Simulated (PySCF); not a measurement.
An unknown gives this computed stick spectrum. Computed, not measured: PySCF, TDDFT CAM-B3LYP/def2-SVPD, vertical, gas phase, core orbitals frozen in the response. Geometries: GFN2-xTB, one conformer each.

```
state  ν̃ (cm⁻¹)       f   main configurations (H = HOMO, L = LUMO)
   S1      32870  0.0003                     H→L (82%), H-1→L (13%)
   S2      49150  0.0029      H-1→L (67%), H-1→L+1 (11%), H→L (10%)
   S3      52390   0.036                   H→L+1 (44%), H→L+2 (39%)
   S4      52910   0.014                 H-1→L+1 (56%), H-1→L (12%)
   S5      56120  0.0020  H-1→L+3 (30%), H→L+3 (16%), H-1→L+2 (13%)
   S6      57750   0.048    H→L+1 (27%), H→L+2 (16%), H-1→L+3 (14%)
   S7      58890   0.072  H-1→L+2 (42%), H-1→L+3 (16%), H→L+3 (12%)
   S8      60210   0.017      H→L+6 (26%), H→L+4 (17%), H→L+5 (14%)
```

Orbital energies (eV): HOMO-3 -10.46, HOMO-2 -10.05, HOMO-1 -8.67, HOMO -8.48, LUMO 0.25, LUMO+1 1.08, LUMO+2 1.26.

Question: Which candidate is it?
A. `C=CCO[SiH2]C#N`
B. `CC[Si@@H]1CC[SiH2]O1`
C. `CC[C@H]1C[SiH2]O[SiH2]1`
D. `C=N[SiH2]N[SiH2]C[SiH3]`

Answer: D. Its S1, at 4.08 eV, is the lowest among the candidates; the nearest of the others has S1 at 6.76 eV. S1 is HOMO→LUMO (82%), HOMO-1→LUMO (13%). Löwdin shares by element: HOMO nitrogen 59%, carbon 14% or more, silicon 7% or more (atoms not listed hold the other 20%); LUMO carbon 39% or more, nitrogen 32% or more, hydrogen 14% or more (atoms not listed hold the other 15%). At the same level the other candidates give, for their lowest levels:
- `CC[Si@@H]1CC[SiH2]O1`: 7.31 eV (f 0.007); 7.47 eV (f 0.008); 7.63 eV (f 0.008); 7.65 eV (f 0.025); 7.87 eV (f 0.000); T1 7.01 eV; HOMO -9.28, LUMO 1.19 eV
- `CC[C@H]1C[SiH2]O[SiH2]1`: 7.16 eV (f 0.011); 7.38 eV (f 0.009); 7.53 eV (f 0.017); 7.59 eV (f 0.002); 7.87 eV (f 0.021); T1 6.85 eV; HOMO -9.31, LUMO 1.06 eV
- `C=CCO[SiH2]C#N`: 6.76 eV (f 0.007); 6.95 eV (f 0.003); 7.31 eV (f 0.004); 7.46 eV (f 0.007); 7.58 eV (f 0.082); T1 4.53 eV; HOMO -9.17, LUMO 0.05 eV

Shape of the structure used: `[CH2:1]=[N:2][SiH2:3][NH:4][SiH2:5][CH2:6][SiH3:7]`: C1–N2–Si3–N4 132°, N2–Si3–N4–Si5 172°, Si3–N4–Si5–C6 -58°, N4–Si5–C6–Si7 -55°.
Triplets come from the Tamm–Dancoff approximation.

Without π bonds the low states are Rydberg-like; a valence basis with one diffuse set may place them up to an eV too high.

Timing: 4 timed runs behind this (TDDFT CAM-B3LYP/def2-SVPD; inputs of 14 to 19 atoms) took 71 s to 2 min of wall time each, on one thread of various Arm Neoverse processors (where recorded). Some hosts were shared with other jobs.
